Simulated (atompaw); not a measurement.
**Varying the PAW (atompaw) potential for astatine (At)**

Base potential:

At (Z = 85), PAW, made with atompaw 4.2.0.5 (PBEsol, scalar-relativistic). Core [Xe] 4f14, reference 5d10 6s1.5 6p5.5. Waves: 6s (bound): rc 1.75 bohr; 6s channel at -0.85 Ry: rc 1.75 bohr; 6p (bound): rc 2.25 bohr; 6p channel at 0.05 Ry: rc 2.25 bohr; 5d (bound): rc 2.25 bohr; 5d channel at -1.7 Ry: rc 1.65 bohr. Local part: troulliermartins scheme with l = 3 at 0 Ry, radius 2.05 bohr. Core correction: smooth core density matched at 1.65 bohr. Augmentation charge: besselshape compensation charge, radius 1.75 bohr; PAW radius 2.25 bohr; waves and projectors: custom polynom2 7 10 vanderbiltortho.

All-electron outer shells of the reference configuration (PBEsol, scalar-relativistic, ld1.x):

```csv
shell,level (eV),outermost node (bohr),outermost maximum (bohr)
5s,-187.37,0.43,0.74
5p,-117.62,0.46,0.81
5d,-40.38,0.49,0.97
6s,-19.91,0.93,1.70
6p,-7.01,1.07,2.16
```

Cutoffs, loose and tight: the cutoffs (Ry, on a coarse ladder) from which the occupation-weighted sum of valence levels, in a spherical-Bessel basis at the reference potential, stays within 10 and 1 mRy of its value at 400 Ry. They see the waves, projectors and local potential, not the compensation charge or the core. A dash means not determined.

A true bound ghost makes a file unfit for plane-wave use even where its test errors are small: the radial tests pick states by their node count and pass the ghost by.

| change | outcome | cutoff, loose | cutoff, tight | bound ghosts |
| --- | --- | --- | --- | --- |
| base | generated | 18 Ry | 80 Ry | s, p |
| wave 6p channel at 0.05 Ry: rc 2.25 bohr becomes 6p channel at 0.8 Ry: rc 2.25 bohr | generated | 18 Ry | 80 Ry | s, p |
| functional PBE | generated | 18 Ry | 80 Ry | s, p |
| all radii scaled by about 1.11 (s 1.94, p 2.50, d 2.50 bohr); local potential troulliermartins scheme with l = 3 at 0 Ry, radius 2.28 bohr; augmentation besselshape compensation charge, radius 1.94 bohr; PAW radius 2.50 bohr; waves and projectors: custom polynom2 7 10 vanderbiltortho; core correction smooth core density matched at 1.84 bohr | failed: atompaw: The overlap operator has at least one negative eigenvalue! | – | – | – |
| reference 5d10 6s2 6p5 | generated | 18 Ry | 80 Ry | s, p |
| waves 6s (bound); 6s channel at -0.85 Ry; 6p (bound); 6p channel at 0.05 Ry; 5d (bound); 5d channel at -1.7 Ry; augmentation besselshape compensation charge, radius 1.75 bohr; PAW radius 2.25 bohr; waves and projectors: bloechl | failed: atompaw: The overlap operator has at least one negative eigenvalue! | – | – | – |
| local potential troulliermartins scheme with l = 3 at 0 Ry, radius 1.02 bohr | failed: atompaw: The overlap operator has at least one negative eigenvalue! | – | – | – |
| augmentation besselshape compensation charge, radius 2.18 bohr; PAW radius 2.25 bohr; waves and projectors: custom polynom2 7 10 vanderbiltortho | generated | 18 Ry | 80 Ry | s, p |
| core correction smooth core density matched at 2.06 bohr | generated | 18 Ry | 80 Ry | s, p |
| wave 6p (bound): rc 2.25 bohr becomes 6p (bound): rc 1.20 bohr | failed: atompaw: The overlap operator has at least one negative eigenvalue! | – | – | – |
| wave 6s (bound): rc 1.75 bohr becomes 6s (bound): rc 1.98 bohr | generated | 18 Ry | 80 Ry | s, p |

(1) What comes out with this change to the base: local potential troulliermartins scheme with l = 3 at 0 Ry, radius 1.20 bohr?

(2) What comes out with this change to the base: augmentation besselshape compensation charge, radius 1.75 bohr; PAW radius 2.25 bohr; waves and projectors: custom rrkj gramschmidtortho?

Results:

(1) outcome: generated; cutoff, loose: 18 Ry; cutoff, tight: 80 Ry; bound ghosts: s, p, d.

(2) outcome: generated; cutoff, loose: 21 Ry; cutoff, tight: 40 Ry; bound ghosts: s.

Run times: 13 timed runs behind this (4 unconverged or failed) lasted 18 to 29 s of wall time each (median 22 s), on one thread (processor not recorded).
